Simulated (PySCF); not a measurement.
# Building multiplets from coupling constants

Bonds (- single, = double, # triple, : aromatic): O1=C2 1.201 Å, C2-C3 1.455 Å, C3#C4 1.211 Å, C4-C5 1.472 Å, C5-F6 1.329 Å, C5-F7 1.329 Å, C5-F8 1.331 Å. C2 carries H9.

[PySCF 2.14: J: B3LYP/pcJ-1; PBE0-D3(BJ)/def2-SVP structure; NMR shieldings at PBE0/pcSseg-1/GIAO; no relativistic terms; no solvent model; rapidly exchanging positions averaged; one conformer]

Chemical shifts δ = σref − σ; TMS for ¹H, ¹³C; ¹⁹F against CFCl3, all at this level.

Spectrometer: 500 MHz for ¹H. First-order analysis; couplings under 1 Hz (under 4 Hz in carbon signals) are ignored, and nearly equal couplings are merged; the smaller ones broaden or split the lines further.

**Question.** What pattern does H9 show (¹H)?

**Answer.** A quartet at δ 9.35: 1.2 Hz to F6/F7/F8 (3 × ¹⁹F, 5 bonds away). Lines in Hz from the centre (relative intensity): +1.8 (1), +0.6 (3), -0.6 (3), -1.8 (1). The outer lines are 3.6 Hz apart, the sum of the couplings kept, or 0.007 ppm at this field.

**Question.** What pattern does F6/F7/F8 show (¹⁹F)?

**Answer.** A doublet at δ -63.7: 1.2 Hz to H9 (1 × ¹H, 5 bonds away). Lines in Hz from the centre (relative intensity): +0.6 (1), -0.6 (1). The outer lines are 1.2 Hz apart, the sum of the couplings kept, or 0.003 ppm at this field.

**Question.** What pattern does C2 show in the proton-coupled ¹³C spectrum?

**Answer.** A doublet at δ 178.4: 205.7 Hz to H9 (1 × ¹H, 1 bond away). Lines in Hz from the centre (relative intensity): +102.8 (1), -102.8 (1). The outer lines are 205.7 Hz apart, the sum of the couplings kept, or 1.636 ppm at this field.

Wall-clock times with 9 atoms in the input: PBE0/pcSseg-1 NMR shielding, 22 s; B3LYP/pcJ-1 indirect spin-spin coupling, 1.7 min. They ran on one thread of Arm Neoverse N1. The times give a sense of scale, and aren't a controlled comparison. The hosts were shared, so the times are rough.
